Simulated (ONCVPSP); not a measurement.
Pseudopotential generation for La: ONCV, LDA (Perdew-Wang 92), scalar-relativistic.

ONCVPSP 4.0.1 input, shortened (lines: element, Z, core and valence counts, functional; n l f; lmax; l rc ep ncon nbas qcut; lloc lpopt rc5 dvloc0; l nproj debl; icmod fcfact rcfact), LDA (Perdew-Wang 92), scalar-relativistic:

```
  La 57.00    9    4  -001012      upf
    1    0    2.00
    2    0    2.00
    2    1    6.00
    3    0    2.00
    3    1    6.00
    3    2   10.00
    4    0    2.00
    4    1    6.00
    4    2   10.00
    5    0    2.00
    5    1    6.00
    5    2    1.00
    6    0    1.00
    3
    0    2.70    0.00    5    8    5.20
    1    2.55    0.00    3    6    5.50
    2    3.05    0.00    4    9    5.10
    3    2.50    0.34    4    8    4.90
    4    2    2.10    0.00
    0    3    0.90
    1    2    0.50
    2    1    2.60
    3    1    2.20
    1    0.50    0.00
```

In the p channel the program set the typed energies aside and used -1.041, 0.250 Ha. In the f channel the program set the typed energies aside and used -0.385 Ha.

All-electron outer shells of the reference configuration (LDA (PZ), scalar-relativistic, ld1.x):

| shell | level (eV) | outermost node (bohr) | outermost maximum (bohr) |
| --- | --- | --- | --- |
| 5s | -44.96 | 0.77 | 1.41 |
| 5p | -28.34 | 0.83 | 1.58 |
| 5d | -8.69 | 0.95 | 2.19 |
| 6s | -8.60 | 1.85 | 3.56 |

Task: Estimate the cutoffs (Ha) at which the residual kinetic energy of the hardest occupied pseudo-wave falls to 1 and 0.1 mHa per electron.

Result: 9.4 Ha and 11 Ha. The cutoffs count occupied waves only; projector 1 of the f channel, the hardest unoccupied one, needs 42 Ha at the loose tolerance.

Task: Does the potential have ghost states?

Result: No bound ghost flagged; GHOST(+) flagged for s at 242.2 eV.

Task: Tests: 5s2 5p6 5d1 6s2; 5s2 5p6 5d1 6s0; 5s2 5p6 5d0 6s0; 4f1 5s2 5p6 5d1 6s0. Which has the largest error in its energy relative to the reference configuration, and how large is it?

Result: 4f1 5s2 5p6 5d1 6s0, with +1091 meV (all-electron minus pseudo) on +0.90 eV.

Run time: the ONCVPSP run behind this took 8.9 s on one thread (processor not recorded).
